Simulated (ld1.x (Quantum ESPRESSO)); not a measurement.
## Building the TM potential for astatine (At) (PBEsol, scalar-relativistic).

| Property | Result |
| --- | --- |
| Element | astatine (At) |
| Generator | ld1.x (Quantum ESPRESSO) 7.5 |
| Type | norm-conserving Troullier–Martins (Kleinman–Bylander form) |
| Functional | PBEsol |
| Relativity | scalar-relativistic |
| Frozen core | [Xe] 4f14 |
| Valence charge | 17 |
| Reference configuration | 5d10 6s1 6p6 |
| Partial waves | 6p (bound): rc 1.95 bohr; 5d (bound): rc 1.35 bohr; 6s (bound): rc 1.65 bohr |
| Local potential | the s channel |
| Core correction | a·sin(br)/r model core inside 1.15 bohr |

All-electron outer shells of the reference configuration (PBEsol, scalar-relativistic, ld1.x):

```json
{"shell": "5s", "level (eV)": "-188.21", "outermost node (bohr)": "0.43", "outermost maximum (bohr)": "0.74"}
{"shell": "5p", "level (eV)": "-118.44", "outermost node (bohr)": "0.46", "outermost maximum (bohr)": "0.81"}
{"shell": "5d", "level (eV)": "-41.14", "outermost node (bohr)": "0.49", "outermost maximum (bohr)": "0.97"}
{"shell": "6s", "level (eV)": "-20.38", "outermost node (bohr)": "0.93", "outermost maximum (bohr)": "1.70"}
{"shell": "6p", "level (eV)": "-7.31", "outermost node (bohr)": "1.07", "outermost maximum (bohr)": "2.16"}
```

Calculated quality:

| Item | Value |
| --- | --- |
| Cutoffs needed | 70 Ry and 110 Ry (the cutoffs (Ry, on a coarse ladder) from which the occupation-weighted sum of valence levels, in a spherical-Bessel basis at the reference potential, stays within 10 and 1 mRy of its value at 400 Ry) |
| Ghost test | no extra level below or beside the all-electron valence levels (p, d, s, f tested) (spherical-Bessel basis up to 400 Ry, 20 bohr box) |
| Largest excitation error | -39 meV (all-electron minus pseudo) for 5d10 6s2 6p1, out of 7 test configurations |

Generation and tests took about 2.6 s on one core of a shared server CPU.
